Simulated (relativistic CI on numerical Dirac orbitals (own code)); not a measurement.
Fm XXXIV: q coefficients and field-shift factors

Computed by Dirac-Coulomb-Breit CI, separate exchange-only KLI orbitals for each configuration, derivatives by finite differences, unscaled Slater integrals, QED left out (own radial code, finite nucleus).

CI space (outside the closed core [Kr] 4d10 4f14): 5s²5p⁵, 5s5p⁶, 5s²5p⁴5d, 5s5p⁵5d, 5s²5p⁴5f, 5s5p⁵5f. Double excitations out of closed p, d and f shells are left out; levels of such configurations are missing from the list, as are those of other unlisted configurations, and high levels can miss mixing partners.

With x = (α/α₀)² − 1 an excitation energy changes as ω = ω₀ + qx; K = 2q/ω₀ is the relative enhancement. Terms are leading LS components, so labels can repeat. The field-shift factor is F = δν/δ⟨r²⟩ for the transition from the lowest level.

Lowest level 5s²5p⁵ ²P°3/2.

| Level | ω₀ (cm⁻¹) | q (cm⁻¹) | F (GHz/fm²) |
| --- | --- | --- | --- |
| 5s²5p⁵ ²P°1/2 | 958789 | 1.455e+06 | -1240 |
| 5s²5p⁴5d ⁴D3/2 | 1006046 | 54820 | 86.8 |
| 5s²5p⁴5d ⁴D5/2 | 1022474 | 63160 | 86.1 |
| 5s²5p⁴5d ⁴P1/2 | 1026031 | 66440 | 41.3 |
| 5s²5p⁴5d ²F7/2 | 1035138 | 56250 | 84.1 |
| 5s²5p⁴5d ²D3/2 | 1086581 | 61310 | 87.9 |
| 5s²5p⁴5d ²F7/2 | 1177408 | 226700 | 109 |
| 5s²5p⁴5d ⁴F9/2 | 1182251 | 225800 | 109 |
| 5s²5p⁴5d ²P1/2 | 1207732 | 265300 | -120 |
| 5s²5p⁴5d ²D5/2 | 1263047 | 227800 | 117 |
| 5s²5p⁴5d ²P3/2 | 1301495 | 239500 | 102 |
| 5s²5p⁴5d ²D5/2 | 1324576 | 245500 | 89.1 |
| 5s5p⁶ ²S1/2 | 1699266 | 1.592e+06 | -7290 |

At this charge energies of transitions that change n are usually good to better than 1 %, and those within a shell (Δn = 0) to a few per cent.

**Question.** Which transition from the lowest level has the largest |K|?

**Answer.** 5s²5p⁵ ²P°1/2 at 958789 cm⁻¹, K = 3.03.
